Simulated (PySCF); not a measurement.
**Lr²⁺ (lawrencium, charge +2) across methods**

[Rn] 5f14 6d1, 2D determinant (an excited configuration). Calculation: PySCF 2.14, in cc-pVDZ-X2C (9s8p6d4f1g, 100 functions); scalar relativity by spin-free X2C-1e.

| method | E (hartree) | mean ε 5f α (eV) | mean ε 5f β (eV) | mean ε 6d α (eV) | Σ⟨r²⟩ (bohr²) | ⟨S²⟩ |
| --- | --- | --- | --- | --- | --- | --- |
| r2SCAN | -37532.15 | -26.494 | -26.389 | -15.317 | 54.13 | 0.752 |
| PBE | -37534.14 | -26.346 | -26.242 | -15.053 | 54.51 | 0.751 |
| UHF | -37521.42961 | -35.468 | -35.372 | -18.373 | 53.99 | 0.753 |
| PBE0 | -37532.61 | -28.895 | -28.786 | -16.043 | 54.20 | 0.751 |

Question: Estimate the same row for LDA.

Answer: E (hartree) = -37512.20; mean ε 5f α (eV) = -26.581; mean ε 5f β (eV) = -26.475; mean ε 6d α (eV) = -15.120; Σ⟨r²⟩ (bohr²) = 54.43; ⟨S²⟩ = 0.750.

Spin-orbit coupling, absent here, splits the open shell strongly.
